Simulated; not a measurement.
CH₂BF₂N (`FB1NC1F`). The species carries charge 0 and has multiplicity 1.

```xyz
7

F     1.591    1.295   -0.997
B     0.670    0.584   -0.396
N    -0.619    0.580    0.020
C     0.078   -0.657    0.289
F    -0.347   -1.739   -0.453
H    -1.549    0.912    0.213
H     0.176   -0.975    1.325
```

List the harmonic frequencies (cm⁻¹, unscaled) at PBE0-D4/def2-TZVP. (Best estimate.)

The program gave: 191, 363, 485, 533, 591, 736, 941, 1002, 1060, 1109, 1296, 1356, 1731, 3137, 3642.

Is this a minimum?

Yes, all 15 modes are real.

Give the ideal-gas thermochemistry at 298.15 K and 1 bar (rigid rotor, harmonic oscillator; point group C1, symmetry number 1).

Zero-point energy 108.7 kJ/mol; H(298) − E = 123.3 kJ/mol; entropy 293.0 J/(mol·K), of which translation 163.0, rotation 106.0, vibration 24.0; G(298) − E = 35.9 kJ/mol.

And at 400, 500, 600, 800 and 1000 K?


```json
{"T (K)": "400", "H − E (kJ/mol)": "131.5", "S (J/mol/K)": "316.5", "G − E (kJ/mol)": "4.9"}
{"T (K)": "500", "H − E (kJ/mol)": "140.8", "S (J/mol/K)": "337.3", "G − E (kJ/mol)": "-27.8"}
{"T (K)": "600", "H − E (kJ/mol)": "151.2", "S (J/mol/K)": "356.3", "G − E (kJ/mol)": "-62.5"}
{"T (K)": "800", "H − E (kJ/mol)": "174.2", "S (J/mol/K)": "389.3", "G − E (kJ/mol)": "-137.2"}
{"T (K)": "1000", "H − E (kJ/mol)": "199.3", "S (J/mol/K)": "417.2", "G − E (kJ/mol)": "-217.9"}
```

Wall-clock times of runs on this molecule (7 atoms): PBE0-D4/def2-TZVP relaxation, 32 s; PBE0-D4/def2-TZVP vibrational analysis, 89 s. They ran on 2 threads of Arm Neoverse V1. The hosts were shared with other jobs. The program was a development build.
